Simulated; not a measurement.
Reaction (redistribution): `O=[C](S)[SbH2]` + `C[SiH]([SiH3])[SiH3]` → `C[SiH]([SiH3])[SbH2]` + `O=C([SiH3])S`

Isolated molecules relaxed with PBE0-D4/def2-TZVP; ΔE leaves out vibrations. CCSD(T)/CBS adds triple-zeta CCSD(T) − MP2 to the extrapolated MP2 energy (def2 sets, frozen cores). Functionals use def2-TZVPP. Elements past krypton have def2 core potentials. For Sb outer-core shells are correlated without core-valence functions, which leaves a few kJ/mol of doubt a bond. One conformer a species, not always the lowest.

| species | PBE-D4 energy (Eh) |
| --- | --- |
| `O=[C](S)[SbH2]` | -753.32695 |
| `C[SiH]([SiH3])[SiH3]` | -912.12439 |
| `C[SiH]([SiH3])[SbH2]` | -862.43018 |
| `O=C([SiH3])S` | -803.03355 |

(1) Work out ΔE.

(2) What do rigid-rotor, harmonic-oscillator terms from PBE0-D4/def2-TZVP frequencies (298.15 K, 1 bar) make of the CCSD(T)/CBS value? (An estimate is asked.)

Largest T1 diagnostic among the species: 0.017.

## Answers

(1) ΔE = (-862.43018) + (-803.03355) − (-753.32695) − (-912.12439) = -0.01239 Eh = -32.5 kJ/mol. CCSD(T)/CBS gives -42.2 kJ/mol.

(2) Computed: ΔZPE = +0.9 kJ/mol, ΔH = -41.6 kJ/mol, ΔS = -1 J/(mol·K), ΔG = -41.3 kJ/mol.

From PBE to PBE0 (25 % exact exchange), in def2-TZVPP and without D4, ΔE moves by −5.2 kJ/mol. At CCSD(T), def2-SVP lies −4.4 kJ/mol from the extrapolated value and def2-TZVPP +2.9 kJ/mol.

Wall times of runs on species here (7 to 14 atoms): PBE-D4/def2-TZVPP single point (4 runs), 2.6 to 6 s each; CCSD(T)/def2-SVP single point (4 runs), 2.7 to 12 s each; PBE0-D4/def2-TZVP relaxation (4 runs), 22 to 65 s each; PBE0-D4/def2-TZVP vibrational analysis (4 runs), 1.9 to 5.2 min each. They ran on 2 to 4 threads of various Arm Neoverse processors (where recorded). Some hosts were shared with other jobs. The program was a development build.
